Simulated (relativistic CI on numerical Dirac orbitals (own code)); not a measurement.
# Line list: Electric-dipole lines, Rg LXIV

Calculated at this level of theory: Dirac-Coulomb-Breit CI, separate exchange-only KLI orbitals for each configuration, model QED, unscaled Slater integrals (own radial code, finite nucleus).

Configuration list (outside the closed core [Ar] 3d10): 4s²4p⁶4d¹⁰4f², 4s²4p⁶4d⁹4f³, 4s²4p⁵4d¹⁰4f³, 4s²4p⁶4d¹⁰4f5s, 4s²4p⁶4d¹⁰4f5p, 4s²4p⁶4d¹⁰5s², 4s4p⁶4d¹⁰4f³, 4s²4p⁶4d⁹4f²5s, 4s²4p⁶4d¹⁰5s5p, 4s²4p⁶4d¹⁰4f5d, 4s²4p⁶4d⁹4f²5p, 4s²4p⁶4d¹⁰4f5f, 4s²4p⁶4d¹⁰4f5g, 4s²4p⁶4d¹⁰5p5d, 4s²4p⁵4d¹⁰4f²5s, 4s²4p⁶4d¹⁰4f6s, 4s²4p⁶4d¹⁰4f6p, 4s²4p⁶4d¹⁰4f6d, 4s²4p⁶4d¹⁰4f6g, 4s4p⁶4d¹⁰4f5s², 4s²4p⁶4d¹⁰4f7s, 4s²4p⁶4d¹⁰5s5d, 4s²4p⁶4d⁹5s²5d, 4s²4p⁶4d¹⁰5p², 4s²4p⁶4d⁹5s5p², 4s²4p⁶4d¹⁰5d², 4s²4p⁶4d⁹5s5d². Double excitations out of closed p, d and f shells are left out; levels of such configurations are missing from the list, as are those of other unlisted configurations, and high levels can miss mixing partners.

| λ vac (nm) | Lower | Upper | A (s⁻¹) | log gf | S velocity/length |
| --- | --- | --- | --- | --- | --- |
| 2.0501 | 4s²4p⁶4d¹⁰4f² ³F2 [2] | 4s²4p⁶4d⁹4f³ ³D°1 [286] | 1.24e+13 | 0.37 | 0.75 |
| 2.0733 | 4s²4p⁶4d¹⁰4f² ³H4 [1] | 4s²4p⁶4d⁹4f³ ³G°3 [281] | 1.35e+13 | 0.78 | 0.73 |
| 2.0798 | 4s²4p⁶4d¹⁰4f² ³H5 [4] | 4s²4p⁶4d⁹4f³ ³G°4 [339] | 7.36e+12 | 0.63 | 0.73 |
| 2.0820 | 4s²4p⁶4d¹⁰4f² ³H5 [4] | 4s²4p⁶4d⁹4f³ ³G°4 [338] | 4.94e+12 | 0.46 | 0.73 |
| 2.0844 | 4s²4p⁶4d¹⁰4f² ¹I6 [7] | 4s²4p⁶4d⁹4f³ ¹H°5 [355] | 1.44e+13 | 1.01 | 0.73 |
| 2.0896 | 4s²4p⁶4d¹⁰4f² ³H6 [10] | 4s²4p⁶4d⁹4f³ ³G°5 [388] | 1.55e+13 | 1.05 | 0.73 |
| 2.0976 | 4s²4p⁶4d¹⁰4f² ³H5 [4] | 4s²4p⁶4d⁹4f³ ³H°5 [329] | 9.76e+12 | 0.85 | 0.74 |
| 2.0980 | 4s²4p⁶4d¹⁰4f² ¹I6 [7] | 4s²4p⁶4d⁹4f³ ¹I°6 [349] | 1.55e+13 | 1.12 | 0.74 |
| 2.0981 | 4s²4p⁶4d¹⁰4f² ³F4 [11] | 4s²4p⁶4d⁹4f³ ³D°3 [386] | 1.05e+13 | 0.68 | 0.73 |
| 2.1134 | 4s²4p⁶4d¹⁰4f² ³H6 [10] | 4s²4p⁶4d⁹4f³ ³H°6 [380] | 1.42e+13 | 1.09 | 0.74 |
| 2.1155 | 4s²4p⁶4d¹⁰4f² ³F4 [11] | 4s²4p⁶4d⁹4f³ ³F°4 [381] | 1.01e+13 | 0.79 | 0.73 |
| 2.1167 | 4s²4p⁶4d¹⁰4f² ¹G4 [5] | 4s²4p⁶4d⁹4f³ ³G°4 [326] | 6.64e+12 | 0.60 | 0.73 |
| 2.1207 | 4s²4p⁶4d¹⁰4f² ³H4 [1] | 4s²4p⁶4d⁹4f³ ³H°4 [264] | 1.24e+13 | 0.88 | 0.73 |
| 2.1386 | 4s²4p⁶4d¹⁰4f² ³F4 [11] | 4s²4p⁶4d⁹4f³ ³G°5 [374] | 8.88e+12 | 0.83 | 0.73 |
| 2.1439 | 4s²4p⁶4d¹⁰4f² ³H6 [10] | 4s²4p⁶4d⁹4f³ ³I°7 [369] | 5.97e+12 | 0.79 | 0.73 |
| 2.1836 | 4s²4p⁶4d¹⁰4f² ³F2 [2] | 4s²4p⁶4d⁹4f³ ³F°2 [249] | 9.32e+12 | 0.52 | 0.71 |
| 2.1888 | 4s²4p⁶4d¹⁰4f² ³H5 [4] | 4s²4p⁶4d⁹4f³ ³I°6 [285] | 3.55e+12 | 0.52 | 0.73 |
| 2.2075 | 4s²4p⁶4d¹⁰4f² ¹I6 [7] | 4s²4p⁶4d⁹4f³ ¹K°7 [291] | 3.60e+12 | 0.60 | 0.72 |
| 2.2742 | 4s²4p⁶4d¹⁰4f² ³H4 [1] | 4s²4p⁶4d⁹4f³ ³I°5 [226] | 3.85e+12 | 0.52 | 0.71 |
| 2.5836 | 4s²4p⁶4d¹⁰4f² ³H4 [1] | 4s²4p⁶4d⁹4f³ ³I°5 [107] | 3.10e+12 | 0.53 | 0.69 |

Terms are leading LS components. Brackets give the number of a level in order of energy, since labels repeat. The list gives strong lines, with weight on those to low levels, among the lowest 400 of 2106 levels, so that lines to higher ones, which can be the strongest, are missing. Levels whose partners in the same complex of configurations lie outside the list can be far off, and so can their lines. Rates are taken at the computed energies, electric ones in the length gauge. A velocity-to-length ratio far from 1 marks an uncertain rate.

At this charge energies of transitions that change n are usually good to better than 1 %, and those within a shell (Δn = 0) to a few per cent.

LS names give the leading component of a level, which can be under half, so a name can repeat, a term be missing and a line seem to break the LS rules.

The calculation behind this needed 2.2 s on one thread of Intel Xeon 6975P-C (Granite Rapids). The host was shared with other jobs, which can slow a run.
